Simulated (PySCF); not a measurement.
Isomers of C4H13NOSi.

All values: CAM-B3LYP/def2-SVPD (PySCF) at PBE0-D3(BJ)/def2-SVP geometries, gas phase, one conformer each. Core orbitals are frozen in the response; Δα² is half the sum of the squared differences of the principal polarisabilities.

Task: Rank by HOMO energy, highest first.
A. `[CH3:1][NH:2][SiH2:3][O:4][CH:5]([CH3:6])[CH3:7]` with C1–N2–Si3–O4 -89°, N2–Si3–O4–C5 65°, Si3–O4–C5–C6 142°
B. `[CH3:1][O:2][Si@@H:3]([CH3:4])[N:5]([CH3:6])[CH3:7]` with C1–O2–Si3–C4 70°, O2–Si3–N5–C6 -90°
C. `[CH3:1][CH2:2][O:3][Si@H:4]([NH2:5])[CH2:6][CH3:7]` with C1–C2–O3–Si4 96°, C2–O3–Si4–N5 43°, O3–Si4–N5–H -108° and 65°, O3–Si4–C6–C7 -53°

Result: B (-7.77 eV), A (-8.32 eV), C (-8.82 eV).

Task: Rank by HOMO–LUMO gap, highest first.
A. `[CH3:1][C:2]([CH3:3])([CH3:4])[Si@@H:5]([NH2:6])[OH:7]` with C2–Si5–N6–H -29° and -172°, C2–Si5–O7–H -78°
B. `[CH3:1][NH:2][SiH2:3][O:4][CH:5]([CH3:6])[CH3:7]` with C1–N2–Si3–O4 -89°, N2–Si3–O4–C5 65°, Si3–O4–C5–C6 142°
C. `[CH3:1][CH2:2][O:3][Si@H:4]([NH2:5])[CH2:6][CH3:7]` with C1–C2–O3–Si4 96°, C2–O3–Si4–N5 43°, O3–Si4–N5–H -108° and 65°, O3–Si4–C6–C7 -53°
D. `[CH3:1][O:2][Si@@H:3]([CH3:4])[N:5]([CH3:6])[CH3:7]` with C1–O2–Si3–C4 70°, O2–Si3–N5–C6 -90°

Result: C (9.97 eV), A (9.75 eV), B (9.54 eV), D (9.01 eV).

Task: Rank by dipole moment, highest first.
A. `[CH3:1][NH:2][SiH2:3][O:4][CH:5]([CH3:6])[CH3:7]` with C1–N2–Si3–O4 -89°, N2–Si3–O4–C5 65°, Si3–O4–C5–C6 142°
B. `[CH3:1][O:2][Si@@H:3]([CH3:4])[N:5]([CH3:6])[CH3:7]` with C1–O2–Si3–C4 70°, O2–Si3–N5–C6 -90°
C. `[CH3:1][C:2]([CH3:3])([CH3:4])[Si@@H:5]([NH2:6])[OH:7]` with C2–Si5–N6–H -29° and -172°, C2–Si5–O7–H -78°

Result: C (2.04 D), A (1.79 D), B (0.63 D).

All values together:

```csv
SMILES,μ (D),HOMO (eV),LUMO (eV),α (Å³),Δα (Å³),ΔSCF removal energy (eV)
CCO[Si@H](N)CC,2.08,-8.82,1.14,12.84,1.86,9.53
CO[Si@@H](C)N(C)C,0.63,-7.77,1.24,13.03,2.57,8.39
CC(C)(C)[Si@@H](N)O,2.04,-8.79,0.96,12.83,1.04,9.47
CN[SiH2]OC(C)C,1.79,-8.32,1.22,13.02,2.31,9.06
```

Conformers: `[CH3:1][CH2:2][O:3][Si@H:4]([NH2:5])[CH2:6][CH3:7]` with C1–C2–O3–Si4 96°, C2–O3–Si4–N5 43°, O3–Si4–N5–H -108° and 65°, O3–Si4–C6–C7 -53°; `[CH3:1][O:2][Si@@H:3]([CH3:4])[N:5]([CH3:6])[CH3:7]` with C1–O2–Si3–C4 70°, O2–Si3–N5–C6 -90°; `[CH3:1][C:2]([CH3:3])([CH3:4])[Si@@H:5]([NH2:6])[OH:7]` with C2–Si5–N6–H -29° and -172°, C2–Si5–O7–H -78°; `[CH3:1][NH:2][SiH2:3][O:4][CH:5]([CH3:6])[CH3:7]` with C1–N2–Si3–O4 -89°, N2–Si3–O4–C5 65°, Si3–O4–C5–C6 142°.

Time and hardware: 4 timed runs behind this (TDDFT CAM-B3LYP/def2-SVPD; inputs of 20 atoms) took 1.7 to 7.7 min of wall time each, on one thread of Arm Neoverse N1 or Arm Neoverse V2. The hosts were shared with other jobs, which can slow a run.
